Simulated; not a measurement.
All-electron atom: Cm67+ in [Ar] 3d10 4s1 (the NIST ground configuration).

Method: non-relativistic Kohn-Sham, TPSS, spin-polarised, spherical densities, point nucleus; open shells are filled with parallel spins first (spin-orbit coupling, left out, can overturn this in heavy ions); meta-GGA in the generalised Kohn-Sham scheme; relativity is left out, which matters for an element this heavy; computed with a radial shooting solver on a logarithmic mesh with Libxc functionals.

Energy parts (eV):
total: -663427.28
kinetic: 663382.09
electron-nucleus: -1417508.48
Hartree: 98810.09
exchange-correlation: -8110.98

Orbitals (lengths in bohr, moments of r in powers of bohr; r(max) is where P^2 peaks):
orbital  occ.  eigenvalue (eV)  <1/r>       <r^4>   r(max)
1s up       1        -114118.6  95.46   2.756e-07  0.01046
1s down     1        -114117.1  95.46   2.756e-07  0.01046
2s up       1        -23429.85  22.74  0.00004227  0.05641
2s down     1        -23428.84  22.74  0.00004227  0.05641
2p up       3        -22850.80  22.77  0.00002610  0.04364
2p down     3        -22849.73  22.77  0.00002610  0.04364
3s up       1        -8872.222  9.235    0.001201   0.1501
3s down     1        -8869.992  9.237    0.001199   0.1501
3p up       3        -8600.704  9.189    0.001026   0.1403
3p down     3        -8598.616  9.191    0.001024   0.1404
3d up       5        -8110.350  9.110   0.0006314   0.1089
3d down     5        -8108.764  9.111   0.0006304   0.1089
4s up       1        -4614.701  4.854     0.01405   0.3019
4s down     0        -4603.626  4.856     0.01401   0.3018

The highest occupied level is 4s up at -4614.7 eV. For comparison, the ionisation energy in NIST's Atomic Spectra Database is 5200 eV (theoretical). In exact Kohn-Sham theory the highest level is minus the ionisation energy, but local and semilocal functionals leave it too shallow, through self-interaction and a potential that decays too fast; potentials with the right tail come closer. Spin moment in Bohr magnetons: 1. The electron density at the nucleus is 6.386e+05 e/bohr^3.

The run behind this needed 0.09 s of wall time on one thread (processor not recorded).
